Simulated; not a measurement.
All-electron atom: H I in 2p1 (not the ground configuration).

Method: Dirac Kohn-Sham, LDA (Slater exchange, Perdew-Wang correlation), spin-unpolarised, spherical densities, finite nucleus; open shells fill j = l - 1/2 first; Gaussian nuclear charge, rms radius 0.8783 fm; computed with a radial shooting solver on a logarithmic mesh with Libxc functionals.

Energy parts (eV):
total: -3.217
kinetic: 2.997
electron-nucleus: -6.385
Hartree: 2.316
exchange-correlation: -2.144

Orbitals (lengths in bohr, moments of r in powers of bohr; r(90%) holds 90 % of the orbital's charge):
| orbital | occ. | eigenvalue (eV) | r(90%) | small-component weight |
|---|---|---|---|---|
| 2p1/2 | 1 | -1.5425 | 8.55 | 2.93e-06 |
| 2p3/2 | 0 | -1.5425 | 8.55 | 2.93e-06 |

The highest occupied level is 2p1/2 at -1.543 eV. Summed over all electrons, <r^2> = 34.29 bohr^2, which gives a Langevin (diamagnetic) susceptibility term of -27.2 x 10^-6 cm^3/mol. The electron density at the nucleus is 3.034e-07 e/bohr^3.

The calculation behind this took 0.02 s (wall time) on one thread (processor not recorded).
